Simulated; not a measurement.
Trial structure: [SiH2]+, start shape: linear.

```xyz
3

Si     0.0000     0.0000     0.0000
H      0.0000     0.0000     1.4655
H      0.0000     0.0000    -1.4655
```
Charge +1, spin multiplicity 2.

Calculation: r2SCAN0/def2-TZVP, unrestricted as run.

After 3 energy evaluations the energy has fallen by 0.00 kcal/mol and the intended bonds are there, in a shape that is linear. The end point (D∞h): first-order saddle, 1342i cm⁻¹. The lowest imaginary mode moves mainly H2, H3. The symmetry of the start probably held the run here.
Followed downhill from there, the structure relaxes by a further 22.4 kcal/mol and now the bonds are those of the previous point, in a shape that is bent, 120° (now against before: sorted bond angles differing by up to 60°). The end point (C2v): minimum.

Final geometry:
Bond lengths (Å): Si1–H2 1.481, Si1–H3 1.481; angles (°): H2–Si1–H3 119.7.

At the end point <S²> = 0.75. At the first point: This linear structure has bending modes that are not degenerate, as happens for one component of a Π or Δ state; one real determinant describes such a state only in part. At the first point: The multiplicity was held at 2; other spin states were not compared, and one may lie lower. Bonds are judged by distance (1.2 times the sum of covalent radii, 1.32 for bridging hydrogen, 1.5 where pieces are held stiffly; atoms across a flat four-ring of two O, N, S or halogen bridges, and doubly bridged s-block atoms, are not joined).

The first relaxation and Hessian took about 6 core-seconds (a rough figure).
